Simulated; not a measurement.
Harmonic frequencies (cm⁻¹) at PBE0-D4/def2-TZVP from the program: 28, 48, 62, 102, 122, 155, 410, 473, 520, 535, 546, 590, 608, 751, 771, 1174, 1205, 1447, 1448, 2265, 3081, 3182, 3193, 3504.

Each molecule was computed in one conformer, which needn't be the lowest.

(1) Which molecule is it?
A. `CBC(N)=[Se]`
B. `C#C[O][In]([CH3])[F]`
C. `[CH3][AlH][S][GaH2]`
D. `FC[SiH](F)[AlH2]`

## Answers

(1) B.

Wall-clock times of runs on species here: PBE0-D4/def2-TZVP vibrational analysis (4 runs), 66 s to 3.6 min each. They ran on 4 threads of various AMD EPYC and Arm Neoverse processors (where recorded). Some shared hosts; development build.
